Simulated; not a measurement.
`[CH3][Ge][O][SiH3]` + `FCC(F)(F)F` → `[F][Ge][O][SiH3]` + `CC(F)(F)CF`  (formal exchange of groups at a Ge–C bond)

Gas-phase electronic energies from the program, PBE0-D4/def2-TZVP geometries. CCSD(T)/CBS adds triple-zeta CCSD(T) − MP2 to the extrapolated MP2 energy (def2 sets, frozen cores). DFT in def2-TZVPP. B3LYP here is the variant with VWN-RPA as its local correlation; programs differ in this. HSE06 is defined as in plane-wave codes. For Ge outer-core shells are correlated without core-valence functions, which leaves a few kJ/mol of doubt a bond. Scalar relativity is left out up to krypton. One conformer a species, not always the lowest.

`[CH3][Ge][O][SiH3]`:

Cartesian coordinates in Å:
```
C 0.284 -2.245 0.185
Ge -0.797 -0.758 0.928
O -0.016 0.507 -0.086
Si -0.204 2.129 -0.237
H 0.115 -2.301 -0.895
H 0.042 -3.208 0.639
H 1.346 -2.026 0.336
H -0.569 2.457 -1.640
H -1.274 2.633 0.669
H 1.073 2.811 0.102
```

`FCC(F)(F)F`:

Z-matrix (Å, degrees):
```
C
C 1 1.514
F 1 1.364 2 109.8
H 1 1.092 2 108.6 3 120.0
H 1 1.092 2 108.6 3 -120.0
F 2 1.339 1 108.9 3 -180.0
F 2 1.332 1 111.9 3 60.6
F 2 1.332 1 111.9 3 -60.5
```

`[F][Ge][O][SiH3]`:

Z-matrix (Å, degrees):
```
Si
O 1 1.653
H 1 1.484 2 107.6
H 1 1.485 2 110.5 3 119.3
H 1 1.485 2 110.5 3 -119.3
Ge 2 1.767 1 137.3 3 179.9
F 6 1.764 2 97.7 1 0.0
```

`CC(F)(F)CF`:

Cartesian coordinates in Å:
```
C -0.302 1.163 -0.506
C 0.235 -0.237 -0.446
F -0.399 -1.005 -1.375
F 1.561 -0.248 -0.776
C 0.135 -0.922 0.903
F -1.163 -0.900 1.348
H -0.184 1.544 -1.520
H 0.245 1.803 0.186
H -1.357 1.164 -0.238
H 0.768 -0.401 1.625
H 0.461 -1.960 0.798
```

| level | ΔE (kcal/mol) | difference from CCSD(T)/CBS |
| --- | --- | --- |
| revPBE-D4 | -37.8 | 1.6 |
| PBE0-D4 | -36.9 | 2.5 |
| HSE06-D4 | -36.8 | 2.6 |
| ωB97X-V | -39.4 | 0.0 |
| B2PLYP | -39.9 | -0.5 |
| PBE-QIDH | -37.4 | 2.0 |
| PBE | -37.7 | 1.7 |
| BLYP | -40.3 | -0.9 |
| r2SCAN | -38.2 | 1.2 |
| B3LYP | -39.7 | -0.3 |
| LC-ωPBE | -38.9 | 0.5 |
| RPA@PBE/def2-TZVPP | -37.6 | 1.8 |
| CCSD(T)/def2-SVP | -37.3 | 2.1 |
| CCSD(T)/def2-TZVPP | -37.7 | 1.7 |
| HF/def2-QZVPP | -38.0 | 1.4 |
| CCSD/CBS(def2) | -39.3 | 0.1 |
| CCSD(T)/CBS | -39.4 | 0 |

Largest T1 diagnostic among the species: 0.015.

From r2SCAN to r2SCAN0 (25 % exact exchange), in def2-TZVPP and without D4, ΔE moves by +0.8 kcal/mol. At CCSD(T), def2-SVP lies +2.1 kcal/mol from the extrapolated value and def2-TZVPP +1.7 kcal/mol. Leaving LDA and LC-ωPBE aside and taking each functional with its dispersion term where it has one, the values, not all of them listed here, spread over 3.8 kcal/mol, from BLYP-D4 to HSE06-D4. LDA lies +1.1 kcal/mol from PBE without D4.

CCSD(T)/CBS has its own doubt, a few kJ/mol and more with outer-core shells, so smaller differences from it don't rank the levels.

Wall-clock times of runs on species here (7 to 11 atoms): BLYP-D4/def2-TZVPP single point (4 runs), 1.3 to 4.7 s each; PBE-D4/def2-TZVPP single point (4 runs), 1.6 to 4.9 s each; PBE0-D4/def2-TZVPP single point (4 runs), 1.9 to 6.5 s each; CCSD(T)/def2-SVP single point (4 runs), 3.3 to 15 s each; PBE0-D4/def2-TZVP relaxation (4 runs), 12 to 70 s each; PBE0-D4/def2-TZVP vibrational analysis (4 runs), 63 s to 7.9 min each. They ran on 2 to 4 threads of Arm Neoverse V1 or Arm Neoverse V2 (where recorded). Some hosts were shared, and the program was a development build.
